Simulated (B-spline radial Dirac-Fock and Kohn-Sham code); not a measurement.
## Bk²⁺: non-radiative channels of the N4 vacancy

System: Bk²⁺, configuration [Rn] 5f9.

These are calculated numbers from a radial B-spline solver; the model is independent-particle rates on relativistic LDA orbitals of the hole state (multipoles up to L = 3, Coulomb Auger matrix elements, transition energies from Dirac-Fock). Kinetic energies are configuration averages from the vacuum level; the two-hole energies are estimated from single-hole states.

```
transition  kinetic energy (eV)  width (meV)  share (%)
   N4-N6O2                76.04          750       12.6
   N4-N6O3                155.3          860       14.5
   N4-N6O4                272.1          854       14.4
   N4-N6O5                284.0          889       15.0
   N4-N7O4                286.7          906       15.3
   N4-N6P1                355.1          159        2.7
   N4-N6P2                380.7          121        2.0
   N4-N6P3                394.5          118        2.0
   N4-O3O4                536.3          119        2.0
   N4-O4O5                663.4          152        2.6
```

Coster-Kronig rates are the weakest part of this model and often come out 1.5 to 2.5 times too large. The listed channels hold 83 % of the non-radiative rate. Summed by principal shells, of 5.94 eV in all: NNO 79.2 %, NOO 12.4 %, NNP 7.4 %, NOP 0.9 %.
